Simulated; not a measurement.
Values are calculated unless marked as measured or tabulated.
La IV, 54 electrons, occupied as [Xe] (the NIST ground configuration).

Code: a radial shooting solver on a logarithmic mesh with Libxc functionals. Model: scalar-relativistic Kohn-Sham, BLYP, spin-polarised, spherical densities, finite nucleus; Fermi nuclear charge, rms radius 4.855 fm.

Energy parts (hartree):
total: -8492.3320
kinetic: 8982.5916
electron-nucleus: -20504.2251
Hartree: 3232.5009
exchange-correlation: -203.1994

Orbitals (lengths in bohr, moments of r in powers of bohr; <r^-3> diverges for s and p1/2; r(90%) holds 90 % of the orbital's charge):
orbital  occ.  eigenvalue (hartree)  r(90%)  <r^-3>      <r>
1s          2             -1425.025  0.0452       -  0.02507
2s          2             -227.5784   0.166       -   0.1074
2p          6             -204.0841   0.153    7489  0.09424
3s          2             -49.33926   0.419       -   0.2852
3p          6             -41.83655   0.424    1485   0.2832
3d         10             -31.04948   0.407   203.9   0.2600
4s          2             -10.63569   0.939       -   0.6541
4p          6              -8.19507    1.01   317.6   0.6930
4d         10              -4.66339    1.15   35.62   0.7672
5s          2              -2.25878    2.20       -    1.539
5p          6              -1.63600    2.54   49.18    1.759
4f          0              -0.99704    1.91   3.811    1.118
6s          0              -0.75777    4.83       -    3.440

The highest occupied level is 5p at -44.518 eV. The density falls to 0.001 e/bohr^3 at r = 3.52 bohr. The electron density at the nucleus is 3.649e+05 e/bohr^3 (large components only). Summed over all electrons, <r^2> = 38.92 bohr^2, which gives a Langevin (diamagnetic) susceptibility term of -30.8 x 10^-6 cm^3/mol.

Timing: the calculation behind this took 0.3 s of wall time on one thread (processor not recorded).
